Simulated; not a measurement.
Compare A (`B1NB[SiH2]1`) with its isomer B (`NB1B[SiH2]1`).

Isolated molecules relaxed with PBE0-D4/def2-TZVP; ΔE leaves out vibrations. CBS: MP2 limit from def2 TZ/QZ plus the TZ coupled-cluster correction, frozen cores. Functionals use def2-TZVPP. B3LYP here is the variant with VWN-RPA as its local correlation; programs differ in this. Each species was taken in one conformer, which may not be the lowest.

Q: Which is lower in electronic energy at CCSD(T)/CBS, and by how much? (Best estimate.)

A: the program gave: A, by 139.9 kJ/mol.

Q: Give E(B) − E(A) in kJ/mol with PBE0-D4, MP2/def2-TZVPP, B3LYP, BLYP-D4, HF/def2-TZVPP, B2PLYP, LDA (SPW92). (Best estimate.)

A: the program gave: PBE0-D4 130.3, MP2/def2-TZVPP 136.9, B3LYP 125.9, BLYP-D4 109.0, HF/def2-TZVPP 176.7, B2PLYP 131.8, LDA (SPW92) 112.6. None reverses the order clearly.

Q: Does the order hold for the free energy at 298.15 K (harmonic terms from PBE0-D4)? (Estimate.)

A: the program gave: Yes: G(B) − G(A) = +133.8 kJ/mol, for one conformer each.

Largest T1 diagnostic: 0.015.

In def2-TZVPP, CCSD(T) changes the Hartree–Fock value by −38.2 kJ/mol (the triples alone add −9.5 kJ/mol) and MP2 by −39.8 kJ/mol. From PBE to PBE0 (25 % exact exchange), in def2-TZVPP and without D4, E(B) − E(A) moves by +18.9 kJ/mol.

Wall times of runs on species here (9 atoms): BLYP-D4/def2-TZVPP single point (2 runs), 2 to 3 s each; PBE0-D4/def2-TZVPP single point (2 runs), 2.4 to 3.4 s each; CCSD(T)/def2-TZVPP single point (2 runs), 25 to 44 s each; PBE0-D4/def2-TZVP vibrational analysis (2 runs), 72 to 89 s each. They ran on 2 threads of Arm Neoverse V1 or Arm Neoverse V2. The hosts were shared, so the times are rough. The program was a development build.
